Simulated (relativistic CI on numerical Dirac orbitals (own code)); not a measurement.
# Inner-shell lines of Ac68+

Computed by Dirac-Coulomb-Breit CI, KLI orbitals optimised for each configuration, a model potential for QED, unscaled Slater integrals (own radial code, finite nucleus).

Configurations in the expansion (outside the closed core 2s2 2p6 3s2 3p6): 1s2.3d3, 1s.3d3.4p. Levels of other configurations are missing.

The table holds the strongest lines. The upper levels have an inner-shell vacancy. Auger decay, open to those above the ionisation limit, is not computed, and radiative decays to configurations outside the model are missing too. Absolute energies can be off by a few tenths of a per cent, so close lines can change order. LS names give the leading component, which can be well under half, for lower levels too. Brackets number the levels in order of energy.

| E (eV) | Upper | Lower | A (s⁻¹) | gA (s⁻¹) |
| --- | --- | --- | --- | --- |
| 107211.9 | 1s.3d3.4p 2H°_11/2 [27] | 1s2.3d3 2H_9/2 [4] | 1.66e+15 | 2.00e+16 |
| 107222.4 | 1s.3d3.4p 2I°_13/2 [61] | 1s2.3d3 2H_11/2 [11] | 1.65e+15 | 2.32e+16 |
| 107223.9 | 1s.3d3.4p 4G°_11/2 [56] | 1s2.3d3 4F_9/2 [9] | 1.62e+15 | 1.94e+16 |
| 107224.5 | 1s.3d3.4p 2G°_9/2 [77] | 1s2.3d3 2F_7/2 [14] | 1.65e+15 | 1.65e+16 |
| 107228.2 | 1s.3d3.4p 4G°_11/2 [67] | 1s2.3d3 2H_11/2 [11] | 1.41e+15 | 1.69e+16 |
| 107235.1 | 1s.3d3.4p 2G°_9/2 [73] | 1s2.3d3 2H_11/2 [11] | 1.59e+15 | 1.59e+16 |
| 107235.9 | 1s.3d3.4p 4G°_11/2 [127] | 1s2.3d3 2G_9/2 [17] | 1.67e+15 | 2.01e+16 |
| 107542.6 | 1s.3d3.4p 2F°_5/2 [52] | 1s2.3d3 2D_3/2 [1] | 3.31e+15 | 1.99e+16 |
| 107547.9 | 1s.3d3.4p 4G°_7/2 [94] | 1s2.3d3 4F_5/2 [2] | 2.12e+15 | 1.69e+16 |
| 107549.3 | 1s.3d3.4p 2D°_5/2 [130] | 1s2.3d3 2D_5/2 [7] | 3.37e+15 | 2.02e+16 |
| 107551.0 | 1s.3d3.4p 2G°_7/2 [115] | 1s2.3d3 2H_9/2 [4] | 2.19e+15 | 1.76e+16 |
| 107551.2 | 1s.3d3.4p 2G°_7/2 [119] | 1s2.3d3 2G_7/2 [5] | 2.74e+15 | 2.20e+16 |
| 107551.4 | 1s.3d3.4p 2F°_7/2 [132] | 1s2.3d3 2D_5/2 [7] | 3.32e+15 | 2.66e+16 |
| 107551.4 | 1s.3d3.4p 2H°_9/2 [116] | 1s2.3d3 2H_9/2 [4] | 2.24e+15 | 2.24e+16 |
| 107551.9 | 1s.3d3.4p 2H°_9/2 [120] | 1s2.3d3 2G_7/2 [5] | 2.99e+15 | 2.99e+16 |
| 107552.6 | 1s.3d3.4p 2I°_11/2 [117] | 1s2.3d3 2H_9/2 [4] | 3.20e+15 | 3.84e+16 |
| 107557.0 | 1s.3d3.4p 4G°_9/2 [151] | 1s2.3d3 4F_7/2 [8] | 2.81e+15 | 2.81e+16 |
| 107557.7 | 1s.3d3.4p 2H°_11/2 [176] | 1s2.3d3 2H_11/2 [11] | 2.62e+15 | 3.14e+16 |
| 107557.7 | 1s.3d3.4p 4D°_7/2 [179] | 1s2.3d3 4P_5/2 [13] | 3.38e+15 | 2.70e+16 |
| 107557.8 | 1s.3d3.4p 4G°_11/2 [157] | 1s2.3d3 4F_9/2 [9] | 3.12e+15 | 3.75e+16 |
| 107557.8 | 1s.3d3.4p 4F°_7/2 [152] | 1s2.3d3 4F_7/2 [8] | 3.11e+15 | 2.49e+16 |
| 107558.6 | 1s.3d3.4p 2D°_5/2 [180] | 1s2.3d3 4P_5/2 [13] | 2.75e+15 | 1.65e+16 |
| 107558.7 | 1s.3d3.4p 2F°_5/2 [172] | 1s2.3d3 4P_3/2 [10] | 2.57e+15 | 1.54e+16 |
| 107559.0 | 1s.3d3.4p 2G°_9/2 [160] | 1s2.3d3 4F_9/2 [9] | 2.53e+15 | 2.53e+16 |
| 107560.2 | 1s.3d3.4p 2G°_7/2 [163] | 1s2.3d3 4F_9/2 [9] | 2.27e+15 | 1.82e+16 |
| 107560.4 | 1s.3d3.4p 2G°_9/2 [198] | 1s2.3d3 2F_7/2 [14] | 3.29e+15 | 3.29e+16 |
| 107561.3 | 1s.3d3.4p 2I°_13/2 [183] | 1s2.3d3 2H_11/2 [11] | 3.21e+15 | 4.49e+16 |
| 107562.1 | 1s.3d3.4p 2F°_5/2 [200] | 1s2.3d3 2F_5/2 [15] | 2.77e+15 | 1.66e+16 |
| 107562.9 | 1s.3d3.4p 2F°_5/2 [209] | 1s2.3d3 2D_3/2 [16] | 3.26e+15 | 1.95e+16 |
| 107565.9 | 1s.3d3.4p 4G°_11/2 [214] | 1s2.3d3 2G_9/2 [17] | 3.46e+15 | 4.15e+16 |
| 107566.6 | 1s.3d3.4p 2D°_5/2 [222] | 1s2.3d3 2P_3/2 [18] | 3.28e+15 | 1.97e+16 |
| 107566.9 | 1s.3d3.4p 2F°_7/2 [229] | 1s2.3d3 2D_5/2 [19] | 3.67e+15 | 2.94e+16 |
| 107567.0 | 1s.3d3.4p 2G°_9/2 [215] | 1s2.3d3 2G_9/2 [17] | 3.71e+15 | 3.71e+16 |
| 107569.4 | 1s.3d3.4p 2D°_5/2 [230] | 1s2.3d3 2D_5/2 [19] | 3.01e+15 | 1.80e+16 |
| 107570.2 | 1s.3d3.4p 2F°_7/2 [217] | 1s2.3d3 2G_9/2 [17] | 2.33e+15 | 1.86e+16 |

The calculation behind this took 0.22 s (wall time) on one thread (processor not recorded).
